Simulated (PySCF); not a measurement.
# Inner-shell spinors of the heavy atoms in SMILES [BH2-](C)[SbH3+], CH8BSb

Numbering as in the mapped SMILES `[CH3:1][BH2-:2][SbH3+:3]`; H(Xn) means a hydrogen on atom n.

Method: core levels at PBE0/pcJ-1 (dyall-v2z on Sb), no solvent, Gaussian nuclear model, structure from PBE0-D3(BJ)/def2-SVP; PySCF 2.14.0.

Spinor energies are not binding energies: they lack relaxation and carry the functional's self-interaction error, while the splittings of deep shells compare well with spectra.

**Question.** List the spinor energies −ε of Sb3 between 25 eV and 9 keV with their spin–orbit splittings (2c X2C, spin–orbit coupling included (SNSO)).

**Answer.** 
| shell | −ε (eV) | splitting (eV) |
| --- | --- | --- |
| 2s | 4642.1 |  |
| 2p1/2 | 4339.6 | 251.36 |
| 2p3/2 | 4088.2 |  |
| 3s | 921.1 |  |
| 3p1/2 | 797.2 | 46.89 |
| 3p3/2 | 750.3 |  |
| 3d3/2 | 532.3 | 9.60 |
| 3d5/2 | 522.7 |  |
| 4s | 156.36 |  |
| 4p1/2 | 113.93 | 8.70 |
| 4p3/2 | 105.23 |  |
| 4d3/2 | 37.77 | 1.27 |
| 4d5/2 | 36.50 |  |

**Question.** What binding energies does ΔSCF with one localised hole give?

**Answer.** 
```
atom   line  binding energy (eV)  −ε less binding energy (eV)  partner line (eV)
 Sb3  3d5/2               534.00                       -11.26       3d3/2 543.60
```

−ε falls short of the binding energy where the functional's self-interaction lifts the orbital by more than relaxation lowers the ion. The partner line adds the orbital splitting. Absolute values are off by a few eV, shifts between compounds are better.

Timing: the PySCF run behind this (11 atoms in its input) took 62 s (wall time) on one thread of Intel Xeon 6975P-C, with a peak memory of 1.2 GiB. The host was shared, so the time is rough.
